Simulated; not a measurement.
Frontier orbitals of CH₅GeNSi, SMILES `[GeH3][C]1=N[SiH2]1`.

The species carries charge 0 and has multiplicity 1. Correlated methods include outer-core shells of Ge, which these sets cover unevenly. Scalar relativity is left out up to krypton. All single points use the PBE0-D4/def2-TZVP geometry. Basis def2-TZVPP.

```tsv
functional	HOMO (eV)	LUMO (eV)	gap (eV)
PBE	-5.31	-2.20	3.11
revPBE	-5.25	-2.12	3.13
r2SCAN	-5.48	-2.02	3.46
PBE0	-6.36	-1.06	5.30
r2SCAN0	-6.48	-0.97	5.51
CAM-B3LYP	-7.59	0.22	7.81
LC-ωPBE	-8.85	1.43	10.28
ωB97X-V	-8.54	1.33	9.87
ωB97M-V	-8.43	1.20	9.63
```

A quarter of exact exchange (PBE0) shifts PBE's HOMO by −1.06 eV and its LUMO by +1.14 eV; full exchange at long range (ωB97M-V) shifts them by −3.12 and +3.41 eV. The gap opens from 3.10 to 9.63 eV, since occupied levels lose self-interaction and empty ones feel all the electrons. A positive LUMO is unbound and depends on the basis.

LC-ωPBE has ω = 0.4 bohr⁻¹.

Wall times of runs on this molecule (9 atoms): PBE0-D4/def2-TZVPP single point, 4 s; B97M-V/def2-TZVPP single point, 8 s; wB97M-V/def2-TZVPP single point, 12 s; PBE0-D4/def2-TZVP vibrational analysis, 2.6 min. They ran on 4 threads (processor not recorded). The program was a development build.
